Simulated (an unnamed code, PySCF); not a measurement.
Stretching the Al1–H2 bond in AlH3O2 (SMILES [OH][AlH][OH]) (multiplicity 1 held, fragments rigid). Energies count from the point at 1.565 Å.
Geometry at that point (charge 0, multiplicity 1):
```csv
atom,x (Å),y (Å),z (Å)
Al,-0.3508,-0.2253,-0.1869
H,-1.5469,-1.0138,-0.8163
O,-0.1288,1.3919,-0.6342
H,0.5760,1.9477,-0.2982
O,0.7340,-0.9151,0.9228
H,0.6904,-1.8192,1.2355
```

R- and RO- levels are restricted; in cc, def2 and unpolarised 6-31G sets they are followed outwards from rest. Unrestricted levels (U-) break spin symmetry where that is lower. Active spaces are followed from a long bond inwards. Curves can end on different states.

Cores are frozen in the correlated methods. Rows in 6-31G* carry no dispersion term and start afresh at each structure (6-31G* with six Cartesian d functions). MP2/6-31G* freezes PySCF's default core.

The values were computed with the unnamed code (Gaussian orbitals); PySCF for 6-31G* rows. Each number belongs to the level named beside it.

```csv
level,energy at R = 5.007 Å (kJ/mol)
U-HF/cc-pV(T+d)Z,291.1
R-PBE/cc-pV(T+d)Z,461.5
R-r2SCAN/cc-pV(T+d)Z,501.4
R-MP2/6-31G*,…
R-MP2/cc-pV(T+d)Z,504.4
R-CCSD(T)/cc-pV(T+d)Z,336.3
U-CCSD(T)/cc-pV(T+d)Z,372.6
"FIC-MRCISD on CASSCF(2,2)/cc-pV(T+d)Z",…
"FIC-MRCISD+Q on CASSCF(2,2)/cc-pV(T+d)Z",372.3
```

Coupled cluster on a closed-shell reference breaks down at such a long bond, so the R-CCSD(T) value, which falls below U-CCSD(T) and FIC-MRCISD+Q here, is a failure of the method and not the bond's true energy.

What belongs in the gaps?


- R-MP2/6-31G*, energy at R = 5.007 Å (kJ/mol): 471.2
- FIC-MRCISD on CASSCF(2,2)/cc-pV(T+d)Z, energy at R = 5.007 Å (kJ/mol): 363.1

Doubts at one or more of the structures used: a spin-contaminated determinant (U-HF/cc-pV(T+d)Z, U-CCSD(T)/cc-pV(T+d)Z); a restricted determinant that unrestricted orbitals would lower (R-PBE/cc-pV(T+d)Z, R-r2SCAN/cc-pV(T+d)Z, R-MP2/6-31G*, R-MP2/cc-pV(T+d)Z, R-CCSD(T)/cc-pV(T+d)Z); other coupled-cluster roots lie near (R-CCSD(T)/cc-pV(T+d)Z); T1 above 0.05 (R-CCSD(T)/cc-pV(T+d)Z).

The unnamed code is a quantum-chemistry and plane-wave program.
